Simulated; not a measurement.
`NCN[SiH3]` + `C=N` → `C=NCN[SiH3]` + NH₃  (substitution at a C–N bond)

Calculated with an electronic-structure code (gas phase, PBE0-D4/def2-TZVP geometries, no zero-point term in ΔE). CCSD(T)/CBS is the MP2 limit (def2-TZVPP, def2-QZVPP) plus CCSD(T) − MP2 in def2-TZVPP, frozen cores. This one scheme is used for every species. DFT in def2-TZVPP. B3LYP here is the variant with VWN-RPA as its local correlation; programs differ in this. One conformer a species, not always the lowest.

```
             level  ΔE (kcal/mol)  difference from CCSD(T)/CBS
            PBE-D4           -5.6                         -0.1
         r2SCAN-D4           -5.7                         -0.2
           PBE0-D4           -5.2                          0.3
          B3LYP-D4           -5.4                          0.1
           ωB97X-V           -4.8                          0.7
           ωB97M-V           -5.0                          0.5
            B2PLYP           -4.9                          0.6
               PBE           -4.9                          0.6
            r2SCAN           -5.4                          0.1
              PBE0           -4.5                          1.0
             B3LYP           -4.3                          1.2
     HF/def2-TZVPP           -3.0                          2.5
    MP2/def2-TZVPP           -6.2                         -0.7
SCS-MP2/def2-TZVPP           -5.4                          0.1
   CCSD/def2-TZVPP           -4.8                          0.7
CCSD(T)/def2-TZVPP           -5.3                          0.2
     HF/def2-QZVPP           -3.0                          2.5
    MP2/def2-QZVPP           -6.3                         -0.8
SCS-MP2/def2-QZVPP           -5.5                          0.0
      HF/CBS(def2)           -3.0                          2.5
     MP2/CBS(def2)           -6.4                         -0.9
    CCSD/CBS(def2)           -4.9                          0.6
       CCSD(T)/CBS           -5.5                            0
```

Largest T1 diagnostic among the species: 0.012.

The D4 term adds −1.2 kcal/mol with B3LYP and −0.7 kcal/mol with PBE0; it sums over pairs of atoms, weighted by their polarisabilities, and B3LYP, whose exchange is more repulsive, gets the larger term. In def2-TZVPP, CCSD(T) changes the Hartree–Fock value by −2.3 kcal/mol (the triples alone add −0.6 kcal/mol) and MP2 changes it by −3.2 kcal/mol.

CCSD(T)/CBS has its own doubt, a few kJ/mol and more with outer-core shells, so smaller differences from it don't rank the levels.

Wall-clock times of runs on species here (4 to 13 atoms): PBE0-D4/def2-TZVPP single point (4 runs), 0.46 to 3.4 s each on 2 to 4 threads; B97M-V/def2-TZVPP single point (2 runs), 1.2 to 3.2 s each on 2 threads; r2SCAN-D4/def2-TZVPP single point (4 runs), 1.4 to 5.5 s each on 2 to 4 threads; PBE0-D4/def2-TZVP vibrational analysis (2 runs), 7.5 to 11 s each on 2 threads; PBE0-D4/def2-TZVP relaxation (4 runs), 2.4 to 51 s each on 2 to 4 threads; CCSD(T)/def2-TZVPP single point (4 runs), 1.6 s to 3.9 min each on 2 to 4 threads. They ran on various AMD EPYC and Arm Neoverse processors (where recorded). Some hosts were shared, and the program was a development build.
